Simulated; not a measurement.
The numbers below are computed, except where a source is named.
All-electron atom: the curium ion Cm2+ in [Rn] 5f8. Code: a radial shooting solver on a logarithmic mesh with Libxc functionals. Model: scalar-relativistic Kohn-Sham, PBE, spin-unpolarised, spherical densities, point nucleus.

Unscreened Slater integrals over Kohn-Sham orbitals (eV). Empty in this configuration: 7s.

integral,value
"F0(5f,5f)",19.679
"F2(5f,5f)",9.5758
"F4(5f,5f)",6.1864
"F6(5f,5f)",4.5186
"F0(5f,6p)",16.059
"F2(5f,6p)",7.1692
"G2(5f,6p)",4.9539
"G4(5f,6p)",3.5989
"F0(5f,6s)",18.596
"G3(5f,6s)",5.9576
"F0(5f,5d)",23.501
"F2(5f,5d)",10.906
"F4(5f,5d)",6.9709
"G1(5f,5d)",12.840
"G3(5f,5d)",7.9134
"G5(5f,5d)",5.6405
"F0(5f,7s)",9.0321
"G3(5f,7s)",0.63852
"F0(6p,6p)",14.413
"F2(6p,6p)",7.8699
"F0(6p,6s)",15.848
"G1(6p,6s)",9.7186
"F0(6p,5d)",17.681
"F2(6p,5d)",5.7235
"G1(6p,5d)",1.6315
"G3(6p,5d)",1.5588
"F0(6p,7s)",8.7413
"G1(6p,7s)",0.98387
"F0(6s,6s)",18.044
"F0(6s,5d)",21.294
"G2(6s,5d)",3.6418
"F0(6s,7s)",8.9784
"G0(6s,7s)",0.38895
"F0(5d,5d)",30.319
"F2(5d,5d)",16.045
"F4(5d,5d)",10.939
"F0(5d,7s)",9.3491
"G2(5d,7s)",0.33692
"F0(7s,7s)",7.2267

Derived for the open shells (J is the average intra-shell exchange parameter used in DFT+U). 5f: F4/F2 = 0.646, F6/F2 = 0.472, J = (286 F2 + 195 F4 + 250 F6)/6435 = 0.7886 eV.

The calculation behind this needed 0.27 s of wall time on one thread of Arm Neoverse N1. The host was shared with other jobs.
